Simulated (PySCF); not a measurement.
NICS in isomers of C6H5NOS.

Definitions: NICS(0) = −σiso at the ring centroid; NICS(1) = −σiso and NICS(1)zz = −σzz at ±1 Å along the ring normal z. Level: GIAO PBE0/pcSseg-1 (PySCF, non-relativistic, gas phase) on the GFN2-xTB geometries, one conformer each. Atom numbers follow the mapped SMILES.

Question: Order these rings by mean NICS(1)zz, lowest (most negative) first (ppm).
A. ring C3–C4–C5–S8 in `[CH:1]#[C:2][C@@H:3]1[CH2:4][C@@H:5]([C:6]#[N:7])[S@:8]1=[O:9]`
B. ring C2–C3–C4–C8–S9 in `[OH:1][c:2]1[cH:3][c:4]2[nH:5][cH:6][cH:7][c:8]2[s:9]1`
C. ring C3–C4–C5–S8–N9 in `[CH:1]#[C:2][c:3]1[cH:4][c:5]([O:6][CH3:7])[s:8][n:9]1`

Answer: C (-22.8), B (-17.2), A (2.1).

```csv
SMILES,ring,NICS(0),NICS(1),NICS(1)zz,HOMA,rms pucker (Å),ring atoms with four or more neighbours
C#Cc1cc(OC)sn1,5-membered ring with N and S; formal bonds all aromatic,-12.2,-10.3,-22.8,–,0.00,0
Oc1cc2[nH]ccc2s1,5-membered ring with S; formal bonds all aromatic,-11.7,-8.5,-17.2,0.75,0.00,0
C#C[C@@H]1C[C@@H](C#N)[S@]1=O,4-membered ring with S; formal bonds all single,-3.7,-2.0,2.1,–,0.15,3
```

NICS(0) gives the same order. The isotropic NICS(1) gives the same order. HOMA uses Krygowski's 1993 parameters; it is left out where a ring has a four-coordinate atom, a triple bond, no multiple bond or a kind of bond without parameters. NICS(1) and NICS(1)zz are means over the two faces.

Time and hardware: 3 timed runs behind this (PBE0/pcSseg-1 NMR shielding; inputs of 14 atoms) needed 23 to 34 s of wall time each, on one thread of Intel Xeon Platinum 8259CL (where recorded). Some hosts were shared with other jobs.
